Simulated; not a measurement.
Reactions of `B[Si](C)(C)S`.

Program: an electronic-structure code. Geometries: PBE0-D4/def2-TZVP. ΔE: electronic, gas phase. CCSD(T)/CBS adds triple-zeta CCSD(T) − MP2 to the extrapolated MP2 energy (def2 sets, frozen cores). This one scheme is used for every species, atoms too. For atomizations the MP2-based limit and the directly extrapolated one differ by several kJ/mol either way, and by 10 to 25 for some Ge, Se and Sn compounds, so smaller differences from it don't rank the levels. Functionals use def2-TZVPP. No spin–orbit coupling; open shells (•) take unrestricted orbitals. Spin–orbit coupling would lower the free atoms: a little for B, C, S, Si. For Ge outer-core shells are correlated without core-valence functions, so the limit isn't a true one: a few kJ/mol of doubt a bond, and 10 to 20 or more in all where bonds break to atoms. Scalar relativity is left out up to krypton. Each species was taken in one conformer, which may not be the lowest. Close contacts that the SMILES don't draw, and that count in the energies: S···B 2.08 Å in `B[Si](C)(C)S`.

```tsv
reaction	CCSD(T)/CBS(def2) (kJ/mol)
`B[Si](C)(C)S` + NH₃ → `C[Si](C)(N)S` + BH₃	?
`B[Si](C)(C)S` → B• + 2 C• + 9 H• + S• + Si•	4959
`B[Si](C)(C)S` + HCl → `C[Si](C)(S)Cl` + BH₃	?
`B[Si](C)(C)S` + `[CH3][Al]([CH3])[Cl]` → `[BH2][Al]([CH3])[CH3]` + `C[Si](C)(S)Cl`	97
`B[Si](C)(C)S` + H₂ → `B[SiH](C)C` + H₂S	70
`B[Si](C)(C)S` + `FB[CH2][GeH3]` → `B[SiH](C)C` + `FB(S)[CH2][GeH3]`	14
`B[Si](C)(C)S` → `CCBS[SiH3]`	-44
`B[Si](C)(C)S` + CH₄ → `B[Si](C)(C)C` + H₂S	97
`B[Si](C)(C)S` → `BC(C)[SiH2]S`	38
`B[Si](C)(C)S` → `[CH2]` (triplet) + `B[SiH](C)S`	?
```

Problem. Fill in the missing values. (An estimate is asked.)

Solution. The program gave: `B[Si](C)(C)S` + NH₃ → `C[Si](C)(N)S` + BH₃: -58.5 kJ/mol; `B[Si](C)(C)S` + HCl → `C[Si](C)(S)Cl` + BH₃: -110.5 kJ/mol; `B[Si](C)(C)S` → `[CH2]` (triplet) + `B[SiH](C)S`: +501.8 kJ/mol.

Largest T1 diagnostic: 0.014, for B•.

Wall times of runs on species here (2 to 16 atoms): PBE0-D4/def2-TZVPP single point (19 runs), 0.05 to 8.5 s each; PBE0-D4/def2-TZVP relaxation (19 runs), 0.15 s to 2.5 min each; CCSD(T)/def2-TZVPP single point (19 runs), 0.1 s to 22 min each; PBE0-D4/def2-TZVP vibrational analysis (16 runs), 0.15 s to 5.8 min each. They ran on 2 to 4 threads of various AMD EPYC, Arm Neoverse and Intel Xeon processors (where recorded). Some hosts were shared, so the times are rough. The program was a development build.
